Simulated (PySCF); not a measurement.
## At: ionisation energy

At [Xe] 4f14 5d10 6s2 6p5 (2P) → At⁺ [Xe] 4f14 5d10 6s2 6p4 (3P), as a difference of total energies. All numbers are calculated (PySCF 2.14, scalar relativity by spin-free X2C-1e, in aug-cc-pwCVTZ-DK3 (11s10p8d5f1g, 125 functions)). The calculations carry no spin-orbit coupling.

```
 method  ionisation energy (eV)
    UHF                   8.980
r2SCANh                   9.939
   MN15                   9.948
```

Spin-orbit coupling is strong in these open shells (close to jj coupling). The scalar numbers leave it out and a first-order estimate fails, so it can dominate the gap to the real levels.

For comparison: 9.318 eV (measured; NIST Atomic Spectra Database, ionization energies).
